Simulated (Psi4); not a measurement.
Intended: Cl$_{4}$SW (SMILES [S]=[W]([Cl])([Cl])([Cl])[Cl]), singlet, at a GFN2-xTB geometry (such geometries of metal compounds can be far from the true shape) (core potentials on W), TPSS/def2-SV(P) (Psi4).

The Psi4 input:
```
memory 2 GB

molecule {
0 1
W     0.05136557   -0.02213398    0.05443562
S     1.49823173   -0.64560426    1.58777894
Cl   -1.46040727    0.62930529   -1.54769376
Cl    0.27309176    2.15259903    0.49173666
Cl    1.19778788   -0.92365033   -1.63163749
Cl   -1.64416414   -1.15427854    0.95625937
symmetry d2h
}

set {
  basis def2-sv(p)
}

energy('tpss')
print_variables()
```

It wrote (shortened):

```
Traceback (most recent call last):
  File "psi4", line 375, in <module>
  File "<string>", line 15, in <module>
  File "site-packages/psi4/driver/molutil.py", line 288, in geometry

RuntimeError:
Fatal Error: User specified point group (D2h) is not a subgroup of the highest detected point group (C1). If this is because the symmetry increased, try to start the calculation again from the last geometry, after checking any symmetry-dependent input, such as DOCC.
The most recent 5 function calls were:

psi::PsiException::PsiException(std::__cxx11::basic_string<char, std::char_traits<char>, std::allocator<char> >, char const*, int)
psi::Molecule::update_geometry()

Printing out the relevant lines from the Psithon --> Python processed input file:
    from psi4.driver.wrapper_database import database, db, DB_RGT, DB_RXN
    from psi4.driver.wrapper_autofrag import auto_fragments
    psi4_io = core.IOManager.shared_object()
    core.set_memory_bytes(2000000000)

--> geometry("""
    0 1
    W     0.05136557   -0.02213398    0.05443562
    S     1.49823173   -0.64560426    1.58777894
    Cl   -1.46040727    0.62930529   -1.54769376
    Cl    0.27309176    2.15259903    0.49173666

!----------------------------------------------------------------------------------!
!                                                                                  !
! Fatal Error: User specified point group (D2h) is not a subgroup of the highest   !
!     detected point group (C1). If this is because the symmetry increased, try to !
!     start the calculation again from the last geometry, after checking any       !
!     symmetry-dependent input, such as DOCC.                                      !
! The most recent 5 function calls were:                                           !
! psi::PsiException::PsiException(std::__cxx11::basic_string<char,                 !
!     std::char_traits<char>, std::allocator<char> >, char const*, int)            !
! psi::Molecule::update_geometry()                                                 !
!                                                                                  !
!----------------------------------------------------------------------------------!
```

Diagnose this run.

A point group was forced that the molecule lacks. The program stops before any SCF cycle: `Fatal Error: User specified point group (D2h) is not a subgroup of the highest`. Mend: drop the line.
```diff
-symmetry d2h
 }
```
The mended run converges to -2305.69688 Eh.
